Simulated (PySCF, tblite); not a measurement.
Isomers of C5H13OSi (doublet state). Computed with GFN2-xTB (tblite): harmonic, unscaled wavenumbers at the GFN2-xTB geometry, gas phase. This tight-binding method is rough: wavenumbers can miss measured ones by several per cent, in bad cases by 10 to 20. Modes of hydrogen on silicon can be 10 to 20 % off. One conformer each. Open shells enter through the occupations alone, without spin polarisation, and single modes of such species can be off by tens of per cent.

Electronic energies: B3LYP/pcH-1 single points on the GFN2-xTB geometries (PySCF, gas phase).

```tsv
SMILES	electronic energy, lowest = 0 (kJ/mol)
C[CH][C@@H](CC)O[SiH3]	136.3
[CH2][C@H](CC)CO[SiH3]	165.9
CC(C)O[Si](C)C	0.0
CCC(CC)O[SiH2]	99.9
C[CH]O[SiH2]CCC	87.3
```

Q: How do GFN2-xTB zero-point energies change the relative energies?

A: 
| SMILES | ZPE (kJ/mol) | of it from modes above 1550 cm⁻¹ | electronic (kJ/mol) | with ZPE, lowest = 0 (kJ/mol) | lowest mode (cm⁻¹) | rings |
| --- | --- | --- | --- | --- | --- | --- |
| CC(C)O[Si](C)C | 447.2 | 235.0 | 0.0 | 0.0 | 24 | 0 |
| C[CH]O[SiH2]CCC | 431.4 | 223.5 | 87.3 | 71.6 | 42 | 0 |
| CCC(CC)O[SiH2] | 441.5 | 224.7 | 99.9 | 94.3 | 16 | 0 |
| C[CH][C@@H](CC)O[SiH3] | 425.1 | 219.5 | 136.3 | 114.2 | 10i | 0 |
| [CH2][C@H](CC)CO[SiH3] | 428.1 | 220.4 | 165.9 | 146.9 | 60 | 0 |

The zero-point energies span 22.1 kJ/mol, from `C[CH][C@@H](CC)O[SiH3]` to `CC(C)O[Si](C)C`. Slightly imaginary modes are left out of the zero-point energy: `C[CH][C@@H](CC)O[SiH3]` 9.6i cm⁻¹. The order is unchanged.

Q: And how do the electronic energies of GFN2-xTB itself compare?

A: `CC(C)O[Si](C)C` 48.8; `C[CH]O[SiH2]CCC` 52.8; `CCC(CC)O[SiH2]` 0.0; `C[CH][C@@H](CC)O[SiH3]` 36.9; `[CH2][C@H](CC)CO[SiH3]` 58.3 kJ/mol, lowest = 0. Against the energies above, taken from the same isomer `CC(C)O[Si](C)C`, the largest difference is 156.4 kJ/mol.

Wall times with 20 atoms in the input: PySCF (5 runs), 87 s to 2.8 min each. They ran on one thread of various AMD EPYC and Arm Neoverse processors. The hosts were shared with other jobs.
